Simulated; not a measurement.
Reactions of C$_{2}$H$_{10}$Si$_{2}$, SMILES `CC[SiH2][SiH3]`.

Gas-phase electronic energies from the program, PBE0-D4/def2-TZVP geometries. CCSD(T)/CBS is the MP2 limit (def2-TZVPP, def2-QZVPP) plus CCSD(T) − MP2 in def2-TZVPP, frozen cores. This one scheme is used for every species. Elements past krypton have def2 core potentials. For Hf outer-core shells are correlated without core-valence functions, which leaves a few kJ/mol of doubt a bond. Each species was taken in one conformer, which may not be the lowest.

**Question.** Order these by ΔE at CCSD(T)/CBS, lowest first. (Best estimate.)
A. `CC[SiH2][SiH3]` + `C[N](C)[Hf]([OH])([Cl])[N](C)C` → `CC[O][Hf]([Cl])([N](C)C)[N](C)C` + `[SiH3][SiH3]`
B. `CC[SiH2][SiH3]` + `O[SiH2]S` → `O[SiH2]S[SiH2][SiH3]` + `CC`
C. `CC[SiH2][SiH3]` + `BN` → `BN[SiH2][SiH3]` + `CC`

**Answer.** B (-17.2 kcal/mol), C (-10.4 kcal/mol), A (+14.5 kcal/mol).

Largest T1 diagnostic: 0.014, for `C[N](C)[Hf]([OH])([Cl])[N](C)C`.

Wall times of runs on species here: CCSD(T)/def2-QZVPP single point (2 runs), 18 s to 4.8 min each. They ran on 2 threads (processor not recorded). Development build of the program.
